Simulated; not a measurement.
```yaml
crystal:
  periodic: [false, false, false]
  atoms:
    - {symbol: Mn, position_ang: [1.031945, 0.958815, 0.907030]}
    - {symbol: Br, position_ang: [1.001592, 0.786275, 3.280080]}
    - {symbol: O, position_ang: [0.950493, 0.857687, -1.169561]}
    - {symbol: C, position_ang: [1.149379, -0.418308, -1.838378]}
    - {symbol: C, position_ang: [1.428362, -0.042666, -3.280913]}
    - {symbol: C, position_ang: [2.262911, 1.224788, -3.102222]}
    - {symbol: C, position_ang: [1.544479, 1.936482, -1.969896]}
    - {symbol: H, position_ang: [0.244622, -1.021921, -1.679206]}
    - {symbol: H, position_ang: [2.014130, -0.919120, -1.371917]}
    - {symbol: H, position_ang: [1.953748, -0.844929, -3.820727]}
    - {symbol: H, position_ang: [0.488392, 0.176935, -3.816214]}
    - {symbol: H, position_ang: [3.284992, 0.962845, -2.783305]}
    - {symbol: H, position_ang: [2.325416, 1.845965, -4.007862]}
    - {symbol: H, position_ang: [2.204134, 2.519986, -1.314916]}
    - {symbol: H, position_ang: [0.712876, 2.574037, -2.311152]}
    - {symbol: Br, position_ang: [3.495657, 0.705673, 0.640126]}
    - {symbol: O, position_ang: [-1.294315, 0.787679, 0.667590]}
    - {symbol: C, position_ang: [-1.891211, 1.126603, -0.601254]}
    - {symbol: C, position_ang: [-3.344063, 1.442000, -0.284904]}
    - {symbol: C, position_ang: [-3.206715, 2.115128, 1.079908]}
    - {symbol: C, position_ang: [-2.141666, 1.260809, 1.748266]}
    - {symbol: H, position_ang: [-1.753128, 0.274697, -1.286766]}
    - {symbol: H, position_ang: [-1.369265, 2.009181, -1.011074]}
    - {symbol: H, position_ang: [-3.808576, 2.082543, -1.050044]}
    - {symbol: H, position_ang: [-3.937829, 0.514684, -0.204895]}
    - {symbol: H, position_ang: [-2.830272, 3.144219, 0.958906]}
    - {symbol: H, position_ang: [-4.143424, 2.148709, 1.656246]}
    - {symbol: H, position_ang: [-1.514945, 1.812476, 2.462235]}
    - {symbol: H, position_ang: [-2.572546, 0.376191, 2.253471]}
    - {symbol: Br, position_ang: [0.524470, 3.377721, 0.900411]}
    - {symbol: O, position_ang: [0.743842, -1.283033, 0.902394]}
    - {symbol: C, position_ang: [-0.534922, -1.895430, 1.190558]}
    - {symbol: C, position_ang: [-0.213402, -3.348899, 1.490462]}
    - {symbol: C, position_ang: [1.117567, -3.209784, 2.225666]}
    - {symbol: C, position_ang: [1.816492, -2.126379, 1.420476]}
    - {symbol: H, position_ang: [-1.194176, -1.738413, 0.324322]}
    - {symbol: H, position_ang: [-0.976367, -1.390970, 2.068023]}
    - {symbol: H, position_ang: [-1.001779, -3.836408, 2.084287]}
    - {symbol: H, position_ang: [-0.084025, -3.920112, 0.554406]}
    - {symbol: H, position_ang: [0.947116, -2.858283, 3.257302]}
    - {symbol: H, position_ang: [1.702757, -4.140648, 2.269355]}
    - {symbol: H, position_ang: [2.496464, -1.495638, 2.008486]}
    - {symbol: H, position_ang: [2.370794, -2.531199, 0.555197]}
basis:
  gaussian: {orbitals: def2-SVP}
magnetization: {spin_polarized: false, initial_magnetization: 4}
hamiltonian: {xc: hf}
correlation: {method: sc_nevpt2, active_space: {window: {electrons: 4, orbitals: 5}, shells: [{species: Mn, l: d, shell: 3}], states: [{multiplicity: 5, weights: [1, 1, 1, 1, 1]}, {multiplicity: 3, weights: [1, 1, 1, 1, 1, 1, 1, 1, 1, 1, 1, 1]}, {multiplicity: 1, weights: [1, 1, 1, 1, 1, 1]}]}}
scf: {omitted_lower_state_checks: [starts]}
```

```sh
$ dft run in.yaml --threads 2 --pin off --events-out ev --progress --plain --max-ram 22528MiB --backend cuda --devices 0, --max-vram 18GiB
```

(1) Does this run fit into the memory that it is given?

## Answers

(1) No. It has 457 basis functions, and the program plans for 25 GiB where 22 GiB are given.

Run time: the run behind this (43 atoms in its input) lasted 35 s of wall time on one NVIDIA H100 GPU, with 2 threads of AMD EPYC 7R13. The host and GPU were shared, so the time is rough. The program was a development build.
